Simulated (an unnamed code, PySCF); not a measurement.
Pulling on the B1–H2 bond in BH5O (SMILES B.O) (multiplicity 1 held, fragments rigid). Energies count from the point at 1.199 Å.
Geometry at that point (charge 0, multiplicity 1):
```xyz
7

B      0.875     0.071     0.378
H      1.255    -1.067     0.382
H      1.392     0.792    -0.436
H      0.662     0.564     1.450
O     -0.731    -0.114    -0.232
H     -0.689    -0.489    -1.122
H     -1.143     0.757    -0.306
```

```tsv
level	energy at R = 3.838 Å (eV)	cost
R-HF/6-31G*	7.402	-
U-HF/6-31G*	3.874	-
R-HF/cc-pVTZ	6.714	-
U-PBE/cc-pVTZ	4.563	-
R-B3LYP/cc-pVTZ	5.670	×1
U-B3LYP/cc-pVTZ	4.690	-
R-wB97X-V/cc-pVTZ	6.445	×3
R-MP2/6-31G*	6.203	-
R-MP2/cc-pVTZ	6.257	-
R-SCS-MP2/cc-pVTZ	6.096	-
U-SCS-MP2/cc-pVTZ	4.771	-
SC-NEVPT2 on CASSCF(2,2)/cc-pVTZ	4.558	-
FIC-NEVPT4(SD) on CASSCF(2,2)/cc-pVTZ	4.680	-
FIC-MRCISD+Q on CASSCF(2,2)/cc-pVTZ	4.697	-
```

The rows run from 3.874 (U-HF/6-31G*) to 7.402 eV (R-HF/6-31G*).

Restricted levels (R-, RO-) in cc, def2 and unpolarised 6-31G sets keep to the state of the molecule at rest. Unrestricted levels (U-) break spin symmetry where that is lower. Active spaces are followed from a long bond inwards. Levels need not reach the same state.

Frozen-core correlation. Rows in 6-31G* carry no dispersion term and start afresh at each structure (6-31G* with six Cartesian d functions). MP2/6-31G* freezes PySCF's default core.

Doubts at one or more of the structures used: a restricted determinant that unrestricted orbitals would lower (R-HF/6-31G*, R-HF/cc-pVTZ, R-B3LYP/cc-pVTZ, R-wB97X-V/cc-pVTZ, R-MP2/6-31G*, R-MP2/cc-pVTZ, R-SCS-MP2/cc-pVTZ); a spin-contaminated determinant (U-HF/6-31G*, U-PBE/cc-pVTZ, U-B3LYP/cc-pVTZ, U-SCS-MP2/cc-pVTZ).

Run with the unnamed code; PySCF for 6-31G* rows. Values without a source in brackets are computed.

Costs are rough ratios of core time to R-PBE/cc-pVTZ (about 1.4 s over the structures, on one shared machine); a dash marks a level with no comparable run of its own.
